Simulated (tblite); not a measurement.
Compound: C₆H₁₀N₂.
SMILES with atom numbers: `[CH3:1][CH:2]([CH3:3])[n:4]1[cH:5][cH:6][n:7][cH:8]1` (hydrogens: H9, H10, H11 on C1; H12 on C2; H13, H14, H15 on C3; H16 on C5; H17 on C6; H18 on C8)

Geometry (GFN2-xTB, Å), atoms numbered from 1 in this order:
```xyz
18
C6H10N2 angstrom
C     -1.4436   -1.2686    0.1391
C     -0.8721    0.1321    0.3599
C     -1.4151    1.1261   -0.6672
N      0.5720    0.1003    0.3162
C      1.3583   -0.2659   -0.7408
C      2.6485   -0.1371   -0.3157
N      2.6729    0.2970    0.9706
C      1.4232    0.4281    1.3164
H     -2.5238   -1.2516    0.2577
H     -1.2109   -1.6230   -0.8622
H     -1.0242   -1.9674    0.8598
H     -1.1418    0.4739    1.3668
H     -1.1839    0.7954   -1.6767
H     -0.9717    2.1078   -0.5152
H     -2.4943    1.2103   -0.5692
H      0.9541   -0.5791   -1.6810
H      3.5568   -0.3291   -0.8504
H      1.0870    0.7571    2.2800
```

Computed values, GFN2-xTB/tblite, gas phase, harmonic and unscaled. Against measured fundamentals such values can be off by several per cent, at times by over 20. One conformer, not necessarily the lowest.

Harmonic wavenumbers (cm⁻¹): 47.4, 125.5, 191.7, 204.3, 238.6, 315.7, 397.5, 491.1, 617.1, 644.6, 660.1, 762.2, 797.9, 832.4, 892.8, 920.3, 945.2, 974.7, 994.7, 1074.2, 1088.9, 1125.4, 1140.1, 1168.3, 1174.2, 1289.3, 1296.0, 1303.8, 1386.1, 1402.1, 1406.6, 1418.7, 1471.0, 1485.1, 1487.0, 1493.9, 1499.8, 1524.9, 2926.8, 3036.6, 3039.2, 3042.9, 3045.8, 3047.3, 3051.0, 3162.0, 3168.7, 3183.3.

A = 4476, B = 1431, C = 1414 MHz; mass 110.084 u (most abundant isotopes); point group Cs, symmetry number 1.

Q: What is the zero-point energy?

A: ½Σν̃ = 33496 cm⁻¹ = 400.71 kJ/mol.

Q: What is S at 200 K and 1 bar for an ideal gas of classical rigid rotors and harmonic oscillators?

A: Translation 159.19, rotation 112.02, vibration 52.28: S = 323.5 J/(mol K).

Q: And Cp and H(200 K) − H(0)?

A: Cp = 94.71 J/(mol K), of which vibrations give 61.45 (their classical limit is 48 R = 399.1); H(200 K) − H(0) = 12.52 kJ/mol without the zero-point energy, 5.87 from vibrations.

Q: Which modes carry the vibrational entropy at 200 K?

A: 47.4 cm⁻¹: 17.30; 125.5 cm⁻¹: 9.44; 191.7 cm⁻¹: 6.27; 204.3 cm⁻¹: 5.82; 238.6 cm⁻¹: 4.77; 315.7 cm⁻¹: 3.08 J/(mol K); the other 42 give 5.59 together.

Q: What must be added to the electronic energy to get the Gibbs energy at 200 K and 1 bar?

A: ZPE + [H(200 K) − H(0)] − T·S = 400.71 + 12.52 − 64.70 = 348.53 kJ/mol.

Q: Blend soft modes into free rotors: weight 1/[1 + (100 cm⁻¹/ν̃)⁴] for the oscillator and the rest for a rotor with moment μB/(μ + B), μ = h/(8π²ν), B = 10⁻⁴⁴ kg m². What vibrational entropy results?

A: 48.80 J/(mol K) in place of 52.28, which changes −T·S at 200 K by +0.70 kJ/mol.

Hindered rotation and anharmonicity are outside this model. Other conformers, if any are populated, would add a mixing term that is left out.

Run on one thread, Arm Neoverse N1, no GPU, shared host. This covers the Hessian and the dipole derivatives.
